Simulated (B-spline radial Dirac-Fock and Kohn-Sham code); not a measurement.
## Bk³⁺: eigenvalues, ΔSCF and the reference

System: Bk³⁺ in the configuration [Rn] 5f6 7s2 (an excited configuration).

The density-functional columns are spherical, spin-unpolarised Dirac-Kohn-Sham results without Breit or QED terms: −ε is minus the orbital energy of the initial state and ΔSCF the difference of two total energies. The reference in the last column comes from ΔSCF Dirac-Fock with Breit, self-energy and vacuum polarisation, finite nucleus, configuration average. All numbers are from a radial B-spline solver, in eV; a selection of levels is shown. The Kohn-Sham columns are given as differences from the reference. For the 1s level of heavy atoms much of the gap between ΔSCF and the reference is the Breit and QED part, -888.3 eV here; for other levels the error of the functional can be larger.

```tsv
level	PBE −ε − DF	PBE ΔSCF − DF	Dirac-Fock
K	+141.1	+988.1	131602.2
L1	-171.0	-6.9	25320.5
L2	-94.7	+122.8	24424.3
L3	-154.7	+7.6	19488.6
M1	-120.0	-69.6	6609.2
M2	-95.0	-39.9	6202.7
M3	-99.5	-53.4	5040.3
M4	-74.7	-18.7	4410.2
M5	-78.4	-25.3	4184.6
N1	-73.4	-50.6	1810.1
N2	-62.8	-39.8	1623.2
N3	-61.3	-40.7	1309.4
N4	-46.5	-25.6	1014.3
N5	-46.3	-26.0	957.7
N6	-25.0	-3.5	567.4
N7	-25.4	-4.3	552.5
O1	-30.7	-18.6	459.2
O2	-24.6	-12.7	381.5
O3	-25.4	-14.5	303.4
O4	-14.0	-3.8	186.5
O5	-14.0	-4.0	174.6
O6,7	-6.0	+2.2	50.55
P1	-10.8	-3.5	104.1
P2	-6.2	+0.7	77.10
P3	-5.6	+0.7	61.88
Q1	-1.7	+2.0	29.13
```

Values without a named source are computed, but for edge energies of neutral atoms, which are taken from tables.
